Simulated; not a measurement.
The thallium ion Tl4+, configuration [Kr] 4d10 4f14 5s2 5p4 5d9 6p2 (not the ground configuration). All-electron calculation, Dirac Kohn-Sham, LDA (Slater exchange, VWN5 correlation), spin-unpolarised, spherical densities, point nucleus; open shells are shared between the two j in proportion to 2j + 1. Program: a radial shooting solver on a logarithmic mesh with Libxc functionals.

Unscreened Slater integrals over Kohn-Sham orbitals (cm^-1). Large and small components are both included.

integral          value
F0(6p3/2,6p3/2)   83127
F2(6p3/2,6p3/2)   45927
F0(6p3/2,6p1/2)   86155
G2(6p3/2,6p1/2)   46278
F0(6p3/2,5d5/2)  100060
F2(6p3/2,5d5/2)   35204
G1(6p3/2,5d5/2)   12636
G3(6p3/2,5d5/2)   11555
F0(6p3/2,5d3/2)  100490
F2(6p3/2,5d3/2)   34384
G1(6p3/2,5d3/2)   11526
G3(6p3/2,5d3/2)   10794
F0(6p1/2,6p1/2)   89744
F0(6p1/2,5d5/2)  106700
G3(6p1/2,5d5/2)   15551
F0(6p1/2,5d3/2)  107210
G1(6p1/2,5d3/2)   16767
F0(5d5/2,5d5/2)  158670
F2(5d5/2,5d5/2)   83986
F4(5d5/2,5d5/2)   56562
F0(5d5/2,5d3/2)  160810
F2(5d5/2,5d3/2)   85035
G2(5d5/2,5d3/2)   84901
G4(5d5/2,5d3/2)   57193
F0(5d3/2,5d3/2)  163060
F2(5d3/2,5d3/2)   86269

Cost: the calculation behind this needed 0.18 s (wall time) on one thread (processor not recorded).
